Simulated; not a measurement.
Program: an electronic-structure code.

input.yaml

```yaml
crystal:
  lattice:
    - [11.518769, 0.0, 0.0]
    - [3.83959, 6.650365, 0.0]
    - [0.0, 0.0, 20.578765]
  atoms:
    - { symbol: H, position: [0.1111111, 0.1666667, 0.0485938] }
    - { symbol: H, position: [0.4444444, 0.1666667, 0.0485938] }
    - { symbol: H, position: [0.7777778, 0.1666667, 0.0485938] }
    - { symbol: H, position: [0.1111111, 0.6666667, 0.0485938] }
    - { symbol: H, position: [0.4444444, 0.6666667, 0.0485938] }
    - { symbol: H, position: [0.7777778, 0.6666667, 0.0485938] }
    - { symbol: Si, position: [0.1111111, 0.1666667, 0.1214845] }
    - { symbol: Si, position: [0.4444444, 0.1666667, 0.1214845] }
    - { symbol: Si, position: [0.7777778, 0.1666667, 0.1214845] }
    - { symbol: Si, position: [0.1111111, 0.6666667, 0.1214845] }
    - { symbol: Si, position: [0.4444444, 0.6666667, 0.1214845] }
    - { symbol: Si, position: [0.7777778, 0.6666667, 0.1214845] }
    - { symbol: Si, position: [-0.1118833, 0.33368793, 0.1596476] }
    - { symbol: Si, position: [0.22203273, 0.33354163, 0.15880446] }
    - { symbol: Si, position: [0.55583128, 0.33357605, 0.15816325] }
    - { symbol: Si, position: [-0.1111283, 0.83322146, 0.15956567] }
    - { symbol: Si, position: [0.22209359, 0.83333011, 0.15963064] }
    - { symbol: Si, position: [0.55605466, 0.83277974, 0.15829472] }
    - { symbol: Si, position: [-0.09569748, 0.30405075, 0.27501785] }
    - { symbol: Si, position: [0.22302365, 0.33240511, 0.2737273] }
    - { symbol: Si, position: [0.55317242, 0.33164039, 0.27330692] }
    - { symbol: Si, position: [-0.1011238, 0.83964576, 0.27417476] }
    - { symbol: Si, position: [0.20869203, 0.84338646, 0.27428107] }
    - { symbol: Si, position: [0.55492027, 0.83724183, 0.27362362] }
    - { symbol: Si, position: [0.00287004, -0.00657516, 0.33236273] }
    - { symbol: Si, position: [0.33024155, -0.00299648, 0.31010642] }
    - { symbol: Si, position: [0.67444622, -0.00439342, 0.30899941] }
    - { symbol: Si, position: [-0.00238049, 0.50172298, 0.30855164] }
    - { symbol: Si, position: [0.32943386, 0.50792042, 0.31016014] }
    - { symbol: Si, position: [0.67494454, 0.49255538, 0.29867615] }
    - { symbol: Cl, position: [0.33025121, 0.0013803, 0.4118803] }
    - { symbol: Cl, position: [0.67030691, 0.00747057, 0.41138038] }
    - { symbol: Cl, position: [-0.00449209, 0.49955275, 0.41106928] }
    - { symbol: Cl, position: [0.33011768, 0.50444112, 0.4118949] }
    - { symbol: Cl, position: [0.64421104, 0.53983658, 0.41574568] }
    - { symbol: Si, position: [0.78099135, 0.32929354, 0.48654464] }
    - { symbol: H, position: [0.69385945, 0.27592382, 0.52477179] }
    - { symbol: H, position: [0.89103579, 0.1615853, 0.44968671] }
    - { symbol: H, position: [0.82016554, 0.45541445, 0.52496396] }
basis:
  ecutwfc: 420.0
kpoints:
  mp_grid: { grid: [2, 2, 1] }
hamiltonian:
  xc: pbe
  pseudopotentials: { kind: paw, paw: { folder: soft_1 } }
scf:
  occupations: { method: fermi_dirac, width: 0.05 }
  lower_state_search: "off"
neb:
  images: 7
  f_tol: 0.05
  initial_path: idpp
  max_iterations: 29
  constraints: [{ sites: [0, 1, 2, 3, 4, 5, 6, 7, 8, 9, 10, 11] }]
  final_atoms:
    - { symbol: H, position: [0.11111112, 0.16666666, 0.04859378] }
    - { symbol: H, position: [0.44444446, 0.16666666, 0.04859378] }
    - { symbol: H, position: [0.77777781, 0.16666666, 0.04859378] }
    - { symbol: H, position: [0.11111112, 0.66666663, 0.04859378] }
    - { symbol: H, position: [0.44444446, 0.66666663, 0.04859378] }
    - { symbol: H, position: [0.77777781, 0.66666663, 0.04859378] }
    - { symbol: Si, position: [0.11111112, 0.16666666, 0.12148445] }
    - { symbol: Si, position: [0.44444446, 0.16666666, 0.12148445] }
    - { symbol: Si, position: [0.77777781, 0.16666666, 0.12148445] }
    - { symbol: Si, position: [0.11111112, 0.66666663, 0.12148445] }
    - { symbol: Si, position: [0.44444446, 0.66666663, 0.12148445] }
    - { symbol: Si, position: [0.77777781, 0.66666663, 0.12148445] }
    - { symbol: Si, position: [-0.11114408, 0.3327731, 0.15926031] }
    - { symbol: Si, position: [0.22214206, 0.33341415, 0.15874717] }
    - { symbol: Si, position: [0.55572159, 0.33324078, 0.15857253] }
    - { symbol: Si, position: [-0.11104541, 0.83375919, 0.15934846] }
    - { symbol: Si, position: [0.22185443, 0.83362971, 0.159528] }
    - { symbol: Si, position: [0.55565778, 0.83325806, 0.15806826] }
    - { symbol: Si, position: [-0.10938405, 0.32769058, 0.27422313] }
    - { symbol: Si, position: [0.22224759, 0.33337657, 0.27350143] }
    - { symbol: Si, position: [0.55570953, 0.33337993, 0.27318199] }
    - { symbol: Si, position: [-0.10921781, 0.83593466, 0.27438489] }
    - { symbol: Si, position: [0.21913521, 0.83582982, 0.27471498] }
    - { symbol: Si, position: [0.55590196, 0.83316734, 0.27232945] }
    - { symbol: Si, position: [0.00035172, -0.00022718, 0.31844658] }
    - { symbol: Si, position: [0.33403468, -0.00085004, 0.31056975] }
    - { symbol: Si, position: [0.66717934, -0.00083266, 0.31035315] }
    - { symbol: Si, position: [-0.0012151, 0.50036535, 0.30993212] }
    - { symbol: Si, position: [0.33347154, 0.50057679, 0.31080138] }
    - { symbol: Si, position: [0.66708869, 0.50045876, 0.31029859] }
    - { symbol: Cl, position: [0.33854071, -0.00104513, 0.41167903] }
    - { symbol: Cl, position: [0.66422863, -0.00147267, 0.41149431] }
    - { symbol: Cl, position: [-0.00451142, 0.49918534, 0.41125372] }
    - { symbol: Cl, position: [0.33665283, 0.49659881, 0.41198423] }
    - { symbol: Cl, position: [0.66186369, 0.50856363, 0.41139046] }
    - { symbol: Si, position: [1.0006128, 0.99884034, 0.43452366] }
    - { symbol: H, position: [0.86007999, 1.11286154, 0.4582753] }
    - { symbol: H, position: [1.06544928, 0.78757554, 0.45770929] }
    - { symbol: H, position: [1.07735082, 1.09453888, 0.45809084] }
  order_check: true
```

Run as:

```bash
$ dft run input.yaml --threads 4 --pin off --max-ram 10240MiB --backend cpu --events-out ev --progress --plain --runs-dir out
```

Task: What happens?

Result: The input was rejected before any iteration.

```
Error: 6 input errors — fix all and re-run
  1. invalid value for `neb.final_atoms`: atom 6 component z is constrained but differs between the endpoints (Δ = -1.029e-6 Å) — what is held must be identical in both
  2. invalid value for `neb.final_atoms`: atom 7 component z is constrained but differs between the endpoints (Δ = -1.029e-6 Å) — what is held must be identical in both
  3. invalid value for `neb.final_atoms`: atom 8 component z is constrained but differs between the endpoints (Δ = -1.029e-6 Å) — what is held must be identical in both
  4. invalid value for `neb.final_atoms`: atom 9 component z is constrained but differs between the endpoints (Δ = -1.029e-6 Å) — what is held must be identical in both
  5. invalid value for `neb.final_atoms`: atom 10 component z is constrained but differs between the endpoints (Δ = -1.029e-6 Å) — what is held must be identical in both
  6. invalid value for `neb.final_atoms`: atom 11 component z is constrained but differs between the endpoints (Δ = -1.029e-6 Å) — what is held must be identical in both
```
